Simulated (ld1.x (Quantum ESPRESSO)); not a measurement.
# Building the PAW potential for promethium (PBEsol, scalar-relativistic).

* Element: Pm
* Generator: ld1.x (Quantum ESPRESSO) 7.5
* Type: PAW
* Functional: PBEsol
* Relativity: scalar-relativistic
* Frozen core: [Kr]
* Valence charge: 25
* Reference configuration: 4d10 4f5 5s2 5p6 5d1 6s1 6p0
* Partial waves: 5s (bound): rcut 1.85, rcutus 2.25 bohr; 6s (bound): rcut 1.85, rcutus 2.25 bohr; 5p (bound): rcut 2.25, rcutus 2.90 bohr; 6p (bound, empty): rcut 2.25, rcutus 2.90 bohr; 4d (bound): rcut 0.30, rcutus 0.35 bohr; 5d (bound): rcut 0.30, rcutus 0.35 bohr; 4f (bound): rcut 1.40, rcutus 1.70 bohr; 4f channel at 2.35 Ry: rcut 1.40, rcutus 1.70 bohr
* Local potential: all-electron potential smoothed inside 0.50 bohr (lloc = -1)
* Core correction: a·sin(br)/r model core inside 0.20 bohr
* Augmentation charge: PSQ, inside the norm-conserving radii

All-electron outer shells of the reference configuration (PBEsol, scalar-relativistic, ld1.x):

```csv
shell,level (eV),outermost node (bohr),outermost maximum (bohr)
4s,-315.99,0.31,0.55
4p,-235.40,0.31,0.58
4d,-121.61,0.29,0.60
5s,-40.74,0.70,1.29
5p,-21.60,0.75,1.46
6s,-3.17,1.74,3.82
5d,-1.21,0.86,2.29
4f,-1.13,–,0.64
6p,-1.03,2.11,5.28
```

Q: Is a potential produced?

A: No. ld1.x (Quantum ESPRESSO) 7.5 stopped with "compute_chi: chi too large beyond r_c": the function χ = (ε − T − V_loc)φ does not vanish beyond the cutoff radius.

The run behind this lasted 0.19 s of wall time on one thread (processor not recorded).
